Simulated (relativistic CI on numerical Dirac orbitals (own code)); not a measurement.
## Level scheme of Fm²⁹⁺

Method of calculation: Dirac-Coulomb-Breit CI, orbitals from a KLI potential per configuration, model QED, unscaled Slater integrals (own radial code, finite nucleus).

CI space (outside the closed core [Kr] 4d10 4f14): 5s2 5p6 5d3, 5s2 5p6 5d2 5f, 5s2 5p5 5d4, 5s2 5p6 5d2 6s, 5s2 5p6 5d2 5g, 5s 5p6 5d4, 5s2 5p5 5d3 5f, 5s2 5p6 5d2 6p, 5s2 5p6 5d 5f 6s, 5s2 5p5 5d3 5g, 5s 5p6 5d3 5f, 5s2 5p6 5d 6s 6p, 5s2 5p6 5d2 6d, 5s2 5p5 5d3 6s, 5s2 5p6 5d 5f 5g, 5s 5p6 5d3 5g, 5s2 5p6 5d2 6f, 5s2 5p6 5d2 7s, 5s2 5p6 5d 5g 6p, 5s2 5p6 5d2 7p, 5s2 5p6 5d2 6g, 5s2 5p6 5d2 7d, 5s 5p6 5d2 5f 6s, 5s2 5p6 5d 5f2, 5s2 5p6 5f3, 5s2 5p6 5f2 6s, 5s2 5p6 5f2 5g, 5s2 5p5 5d 5f3, 5s2 5p6 5d 6s2, 5s2 5p6 5f 6s2, 5s2 5p6 5g 6s2, 5s2 5p5 5d 5f 6s2, 5s2 5p6 5d 6p2, 5s2 5p6 5f 6p2, 5s2 5p6 6s 6p2, 5s2 5p6 5g 6p2, 5s2 5p5 5d 5f 6p2. Double excitations out of closed p, d and f shells are left out; levels of such configurations are missing from the list, as are those of other unlisted configurations, and high levels can miss mixing partners. These lack a partner that the ground configuration has and come out too high: 5s2 5p6 5d2 6p, 5s2 5p5 5d3 5g, 5s 5p6 5d3 5f, 5s2 5p6 5d2 6d, 5s2 5p5 5d3 6s.

The lowest level is 5s2 5p6 5d3 4F_3/2, with 45 % of that term; Hund's rules for 5s2 5p6 5d3 give 4F with J = 3/2, in agreement.

| No. | Configuration | Term | J | E (cm⁻¹) | % | Next component (%) | jj configuration (%) |
| --- | --- | --- | --- | --- | --- | --- | --- |
| 1 | 5s2 5p6 5d3 | 4F | 3/2 | 0 | 45 | 38 2D | 5d3/2^3 (98) |
| 2 | 5s2 5p6 5d3 | 4F | 5/2 | 134162 | 81 | 16 2D | 5d3/2^2 5d5/2 (98) |
| 3 | 5s2 5p6 5d3 | 4P | 3/2 | 146795 | 38 | 32 4F | 5d3/2^2 5d5/2 (98) |
| 4 | 5s2 5p6 5d3 | 2G | 7/2 | 157261 | 49 | 31 4F | 5d3/2^2 5d5/2 (97) |
| 5 | 5s2 5p6 5d3 | 2H | 9/2 | 157695 | 47 | 41 2G | 5d3/2^2 5d5/2 (98) |
| 6 | 5s2 5p6 5d3 | 4P | 1/2 | 158926 | 57 | 42 2P | 5d3/2^2 5d5/2 (99) |
| 7 | 5s2 5p6 5d3 | 2D | 5/2 | 209005 | 43 | 33 4P | 5d3/2^2 5d5/2 (95) |
| 8 | 5s2 5p6 5d3 | 4F | 7/2 | 289241 | 66 | 30 2G | 5d3/2 5d5/2^2 (98) |
| 9 | 5s2 5p6 5d3 | 4F | 9/2 | 300043 | 50 | 40 2H | 5d3/2 5d5/2^2 (97) |
| 10 | 5s2 5p6 5d3 | 4P | 3/2 | 310117 | 40 | 37 2D | 5d3/2 5d5/2^2 (99) |
| 11 | 5s2 5p6 5d3 | 2P | 1/2 | 316487 | 57 | 42 4P | 5d3/2 5d5/2^2 (99) |
| 12 | 5s2 5p6 5d3 | 4P | 5/2 | 318264 | 41 | 34 2D | 5d3/2 5d5/2^2 (95) |
| 13 | 5s2 5p6 5d3 | 2H | 11/2 | 321044 | 99 | 1 5s2 5p5 5d3 5f 2H | 5d3/2 5d5/2^2 (99) |
| 14 | 5s2 5p6 5d3 | 2D | 5/2 | 338190 | 45 | 41 2F | 5d3/2 5d5/2^2 (97) |
| 15 | 5s2 5p6 5d3 | 2F | 7/2 | 339728 | 78 | 20 2G | 5d3/2 5d5/2^2 (98) |
| 16 | 5s2 5p6 5d3 | 2D | 3/2 | 385635 | 79 | 16 2P | 5d3/2 5d5/2^2 (95) |
| 17 | 5s2 5p6 5d3 | 2G | 9/2 | 454938 | 49 | 37 4F | 5d5/2^3 (98) |
| 18 | 5s2 5p6 5d3 | 2D | 3/2 | 484112 | 42 | 41 2P | 5d5/2^3 (96) |
| 19 | 5s2 5p6 5d3 | 2D | 5/2 | 509456 | 60 | 21 2F | 5d5/2^3 (96) |
| 20 | 5s2 5p5 5d4 | 4P° | 3/2 | 1025895 | 21 | 19 4D° | 5p3/2^3 5d3/2^4 (94) |
| 21 | 5s2 5p5 5d4 | 6D° | 5/2 | 1140328 | 29 | 24 4D° | 5p3/2^3 5d3/2^3 5d5/2 (94) |
| 22 | 5s2 5p5 5d4 | 4D° | 7/2 | 1162969 | 23 | 20 6D° | 5p3/2^3 5d3/2^3 5d5/2 (90) |
| 23 | 5s2 5p5 5d4 | 4P° | 1/2 | 1163066 | 28 | 23 6D° | 5p3/2^3 5d3/2^3 5d5/2 (96) |
| 24 | 5s2 5p5 5d4 | 4F° | 9/2 | 1166000 | 29 | 20 4G° | 5p3/2^3 5d3/2^3 5d5/2 (93) |
| 25 | 5s2 5p5 5d4 | 2D° | 3/2 | 1168536 | 26 | 23 4F° | 5p3/2^3 5d3/2^3 5d5/2 (95) |
| 26 | 5s2 5p5 5d4 | 4G° | 11/2 | 1182541 | 33 | 26 2H° | 5p3/2^3 5d3/2^3 5d5/2 (96) |
| 27 | 5s2 5p5 5d4 | 2G° | 7/2 | 1184238 | 23 | 20 2F° | 5p3/2^3 5d3/2^3 5d5/2 (93) |
| 28 | 5s2 5p5 5d4 | 4F° | 5/2 | 1197099 | 26 | 20 2F° | 5p3/2^3 5d3/2^3 5d5/2 (94) |
| 29 | 5s2 5p5 5d4 | 4D° | 3/2 | 1202309 | 23 | 19 4P° | 5p3/2^3 5d3/2^3 5d5/2 (88) |
| 30 | 5s2 5p5 5d4 | 4D° | 5/2 | 1213370 | 25 | 19 4F° | 5p3/2^3 5d3/2^3 5d5/2 (91) |

Energies count from the lowest computed level; ° marks odd parity. Filled j subshells are mostly left out of the jj labels.

The mean weight of the leading LS term, summed over parents, in these 30 levels is 45 %, and that of the leading jj configuration (from the same eigenvectors) 96 %, so jj coupling describes them better and the LS labels are nominal.

At this charge energies of transitions that change n are usually good to better than 1 %, and those within a shell (Δn = 0) to a few per cent. Terms inside the open d or f shell come out 10 to 20 % too wide with unscaled integrals.

LS names give the leading component of a level, which can be under half, so a name can repeat, a term be missing and a line seem to break the LS rules.

Cost: the calculation behind this took 9.6 s of wall time on one thread of Intel Xeon 6975P-C (Granite Rapids). The host was shared with other jobs.
